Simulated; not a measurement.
Consider the formal exchange of groups at the Si–C bond: `B[SiH](C)Cl` + `BN` → `B[SiH](Cl)BN` + CH₄.

Isolated molecules relaxed with PBE0-D4/def2-TZVP; ΔE leaves out vibrations. CBS: MP2 limit from def2 TZ/QZ plus the TZ coupled-cluster correction, frozen cores. This one scheme is used for every species. DFT in def2-TZVPP. B3LYP here is the variant with VWN-RPA as its local correlation; programs differ in this. One conformer a species, not always the lowest.

| species | B3LYP-D4 energy (Eh) |
| --- | --- |
| `B[SiH](C)Cl` | -816.38597 |
| `BN` | -82.08656 |
| `B[SiH](Cl)BN` | -857.93368 |
| CH₄ | -40.54051 |

Task: Work out ΔE.

Result: ΔE = (-857.93368) + (-40.54051) − (-816.38597) − (-82.08656) = -0.00166 Eh = -4.4 kJ/mol. CCSD(T)/CBS gives -1.7 kJ/mol.

Largest T1 diagnostic among the species: 0.013.

In def2-TZVPP, CCSD(T) changes the Hartree–Fock value by −13.0 kJ/mol (the triples alone add −2.3 kJ/mol) and MP2 changes it by −7.9 kJ/mol. From r2SCAN to r2SCAN0 (25 % exact exchange), in def2-TZVPP and without D4, ΔE moves by +3.4 kJ/mol. Leaving LDA and LC-ωPBE aside and taking each functional with its dispersion term where it has one, the values, not all of them listed here, spread over 14.8 kJ/mol, from PBE-D4 to ωB97M-V.

Wall-clock times of runs on species here (5 to 11 atoms): PBE-D4/def2-TZVPP single point (4 runs), 0.3 to 3.5 s each; PBE0-D4/def2-TZVP vibrational analysis (4 runs), 1.7 s to 5.3 min each. They ran on 2 to 4 threads of Arm Neoverse V2 or Intel Xeon at 2.8 GHz (where recorded). Some hosts were shared, so the times are rough. The program was a development build.
